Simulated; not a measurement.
The astatine ion At3+, 82 electrons, occupied as [Hg] 6p2. Method: scalar-relativistic Kohn-Sham, PBE, spin-unpolarised, spherical densities, finite nucleus; Fermi nuclear charge, rms radius 5.5391 fm; computed with a radial shooting solver on a logarithmic mesh with Libxc functionals.

Normalised radial functions P(r) = r R(r), r in bohr:

```
   r/bohr * 5p (the largest magnitude, 1.24, reaches the edge; | marks zero)
0.0006895                             *
 0.000927                             *
 0.001246                             *
 0.001689                             *
 0.002271                             *
 0.003053                             *
 0.004105                             |*
 0.005564                             |*
  0.00748                             | *
  0.01006                             |  *
  0.01363                             |   *
  0.01832                             |     *
  0.02464                             |      *
  0.03339                             |       *
  0.04489                             |     *
  0.06036                             | *
  0.08115                        *    |
     0.11                   *         |
   0.1479                    *        |
   0.1988                             | *
   0.2694                             |             *
   0.3622                             |            *
    0.487                         *   |
     0.66      *                      |
   0.8874  *                          |
    1.193           *                 |
    1.604                      *      |
    2.174                           * |
    2.923                             *
    3.929                             *
    5.325                             *
     7.16                             *
```

5p: eigenvalue -147.06 eV, 3 radial nodes at r = 0.0662, 0.190, 0.459 bohr, <r> = 0.894 bohr, 90 % of the charge inside 1.28 bohr.

The run behind this took 0.15 s on one thread (processor not recorded).
